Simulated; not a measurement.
Problem. The radium ion Ra2+, 86 electrons, occupied as [Rn]. Calculated with a radial shooting solver on a logarithmic mesh with Libxc functionals: scalar-relativistic Kohn-Sham, PBE, spin-polarised, spherical densities, finite nucleus; Fermi nuclear charge, rms radius 5.7211 fm. Some entries of the table are withheld. Estimate them.

| orbital | occ. | eigenvalue (eV) | <r^2> (bohr^2) | <r> (bohr) |
|---|---|---|---|---|
| 1s | 2 | -104132.6 | 0.0002963 | 0.01457 |
| 2s | 2 | (1) | 0.004453 | 0.06121 |
| 2p | 6 | -16146.39 | 0.003896 | 0.05640 |
| 3s | 2 | -4759.847 | 0.02853 | 0.1579 |
| 3p | 6 | (2) | (3) | 0.1611 |
| 3d | 10 | -3130.363 | 0.02502 | 0.1463 |
| 4s | 2 | -1177.124 | 0.1334 | 0.3439 |
| 4p | 6 | -900.7316 | 0.1543 | 0.3687 |
| 4d | 10 | -604.8177 | 0.1700 | 0.3842 |
| 4f | 14 | -284.9997 | 0.1772 | 0.3877 |
| 5s | 2 | -254.5948 | 0.5986 | 0.7318 |
| 5p | 6 | -172.0604 | 0.7650 | 0.8254 |
| 5d | 10 | -81.6101 | 1.129 | 0.9953 |
| 6s | 2 | -47.1927 | 3.115 | 1.670 |
| 6p | 6 | -28.6637 | 4.766 | 2.060 |
| 7s | 0 | (4) | 17.11 | 3.925 |
| 5f | 0 | -8.2463 | 6.946 | 2.318 |

Solution. 
(1) 2s eigenvalue (eV): -19149.77
(2) 3p eigenvalue (eV): -3915.593
(3) 3p <r^2> (bohr^2): 0.03012
(4) 7s eigenvalue (eV): -12.5830

Timing: the run behind this took 0.31 s of wall time on one thread (processor not recorded).
